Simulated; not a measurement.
Values are calculated unless marked as measured or tabulated.
Spin polarisation of the 5f2 shell in Pa. Start: [Rn] 5f(up 1, down 1) 6d(up 0.5, down 0.5) 7s2; electrons of 5f are moved from spin down to spin up, other shells keep equal spins. Level of theory: scalar-relativistic Kohn-Sham, r2SCAN, spin-polarised, spherical densities, finite nucleus; meta-GGA in the generalised Kohn-Sham scheme; Fermi nuclear charge, rms radius of each element as measured or else 0.836 A^(1/3) + 0.57 fm (a radial shooting solver on a logarithmic mesh with Libxc functionals).

moment (Bohr magnetons)  E - E(0) (eV)  e(5f up) (eV)  e(5f down) (eV)  6d down minus up (eV)
0                                0.000         -2.064           -2.064                 0.000
0.5                             -0.043         -2.231           -1.884                  0.121
1                               -0.174         -2.386           -1.692                  0.242
1.5                             -0.391         -2.529           -1.487                  0.365
2                               -0.696         -2.658           -1.268                  0.490

At moment 2 the spin-polarisation energy is -0.696 eV and the 5f exchange splitting 1.390 eV, that is 0.695 eV per Bohr magneton; E = -I m^2/4 would give I = 0.696 eV.

Timing: 5 timed runs behind this took 0.3 to 0.33 s of wall time each (median 0.31 s), on one thread (processor not recorded).
